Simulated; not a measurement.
Harmonic frequencies (cm⁻¹) at PBE0-D4/def2-TZVP from the program: 539, 925, 1088, 1187, 1445, 2691.

(1) Which molecule is it?
A. `NBBr`
B. `OB(O)F`
C. `N#CB(F)F`
D. `FBF`

Answers

(1) D.

Wall times of runs on species here: PBE0-D4/def2-TZVP vibrational analysis (4 runs), 14 to 47 s each. They ran on 2 threads (processor not recorded). Development build of the program.
